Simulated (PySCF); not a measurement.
C₃H₅BrS.
Atom-mapped SMILES: `[CH2:1]=[C:2]([Br:3])[S:4][CH3:5]` (hydrogens: H6, H7 on C1; H8, H9, H10 on C5)

Geometry (GFN2-xTB, Å), atoms numbered from 1 in this order:
```
atom  x, y, z in Å
C1     1.451   -0.391    0.192
C2     0.937    0.768   -0.190
Br3    2.060    2.246   -0.622
S4    -0.743    1.225   -0.386
C5    -1.621   -0.310    0.015
H6     2.515   -0.528    0.263
H7     0.832   -1.232    0.446
H8    -2.676   -0.090   -0.114
H9    -1.320   -1.095   -0.672
H10   -1.424   -0.590    1.046
```

Jobs on this species (10 atoms, 74 electrons) with PySCF (density fitting). Hardware of each: one thread, Intel Xeon Platinum 8488C (x86_64), on a shared host. Other jobs ran on the host; a repeat could differ by tens of per cent or more. Peak memory is the resident size of the whole Python process, interpreter and libraries included.

```json
{"level and settings": "PBE0/def2-SVPD", "work": "6 singlets by full TDDFT, 2 Tamm–Dancoff triplets, polarisability", "basis functions": "168", "SCF cycles": "?", "wall time": "?", "peak memory": "?"}
{"level and settings": "PBE0/pcSseg-1", "work": "shieldings, charges and field gradients", "basis functions": "141", "SCF cycles": "12", "wall time": "13 s", "peak memory": "0.67 GiB"}
{"level and settings": "KT2/cc-pVTZ, IEF-PCM tetrahydrofuran, grid level 4, energy threshold 1e-08 Eh", "work": "shieldings", "basis functions": "237", "SCF cycles": "10", "wall time": "45 s", "peak memory": "0.87 GiB"}
```

Problem. Fill in the missing figures.

Solution. 
- PBE0/def2-SVPD; 6 singlets by full TDDFT, 2 Tamm–Dancoff triplets, polarisability: 15 s, 0.71 GiB, 12 SCF cycles

Problem. What do all jobs in the table cost together?

Solution. About 73 s; the longest takes about 62 % of that, and about 3.5 times as long as the shortest.
